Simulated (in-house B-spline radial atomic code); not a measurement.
# Binding energies in No22+

NIST's tabulated ground configuration is [Xe] 4f14 5d10 6s2; each binding energy is the energy of the ion with one electron taken from that subshell, relaxed, less that of the parent. Computed with an all-electron radial atomic-structure program (B-spline basis): Dirac-Hartree-Fock, average of configuration, Fermi nucleus of rms radius 5.89892 fm. Energies include first-order Breit, QED and recoil terms.

```csv
subshell,X-ray name,binding energy (eV),-ε (eV),relaxation (eV)
1s,K,149758,150928.3,105.0
2s,L1,29792.1,30007.9,58.2
2p1/2,L2,28816.1,29041.8,65.1
3p1/2,M2,7802.5,7868.0,31.1
3p3/2,M3,6275.1,6318.8,26.5
3d3/2,M4,5594,5637.1,30.6
3d5/2,M5,5308.5,5346.3,29.2
4s,N1,2656.5,2675.8,10.3
4p1/2,N2,2448.1,2467.3,10.6
4p3/2,N3,2023.5,2035.8,8.4
4d3/2,N4,1699.2,1710.4,8.9
4d5/2,N5,1624.4,1634.1,8.4
4f5/2,N6,1195.8,1205.4,9.6
4f7/2,N7,1175.3,1184.1,9.2
5s,O1,1019.7,1024.3,2.1
5p1/2,O2,927.5,931.9,2.1
5p3/2,O3,808,810.5,1.5
5d3/2,O4,666.4,668.3,1.4
5d5/2,O5,647.1,648.5,1.2
6s,P1,495.6,496.8,0.3
```

Relaxation = -ε minus the binding energy without Breit, QED and recoil terms.

Emission lines follow as differences of binding energies, with λ = 12398.42 eV·Å / E:

```
 line          holes  energy (eV)  wavelength (Å)
 K-L2     1s → 2p1/2     120941.4         0.10252
 K-M3     1s → 3p3/2     143482.4        0.086411
L2-M4  2p1/2 → 3d3/2      23222.1         0.53391
L1-M3     2s → 3p3/2      23517.0         0.52721
L2-N4  2p1/2 → 4d3/2      27116.9         0.45722
M5-N7  3d5/2 → 4f7/2       4133.2          2.9997
M4-N6  3d3/2 → 4f5/2       4398.2           2.819
```

What does it cost to remove both a 5p1/2 and a 5d5/2 electron?

1610.3 eV, which is 35.66 eV more than the two single binding energies together.

What does it cost to remove both a 4s and a 4d5/2 electron?

4343 eV, which is 62.03 eV more than the two single binding energies together.

What does it cost to remove both a 1s and a 3p1/2 electron?

157820 eV, which is 261.5 eV more than the two single binding energies together.

Run times: 28 timed runs behind this took 0.95 to 1.4 s of wall time each (median 1 s), on one thread (processor not recorded).
